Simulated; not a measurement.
Reaction (formal exchange of groups at a B–C bond): `BC[CH2][ZnH]` + `C=C=CC` → `BC(C)=C=C` + `C[CH2][ZnH]`

Isolated molecules relaxed with PBE0-D4/def2-TZVP; ΔE leaves out vibrations. CBS: MP2 limit from def2 TZ/QZ plus the TZ coupled-cluster correction, frozen cores. Scalar relativity is left out up to krypton. Each species was taken in one conformer, which may not be the lowest.

```json
{"level": "SCS-MP2/def2-TZVPP", "ΔE (kJ/mol)": "-38.8"}
{"level": "CCSD/CBS(def2)", "ΔE (kJ/mol)": "-33.5"}
```

What does CCSD(T)/CBS give? (An estimate is asked.)

The calculation gave: -35.0 kJ/mol. The listed levels differ from it by -3.8, 1.5 kJ/mol.

Largest T1 diagnostic among the species: 0.014.

Wall-clock times of runs on species here: PBE0-D4/def2-TZVP vibrational analysis (2 runs), 53 to 71 s each. They ran on 4 threads of Arm Neoverse V2 or Intel Xeon Platinum 8488C. Shared hosts; development build.
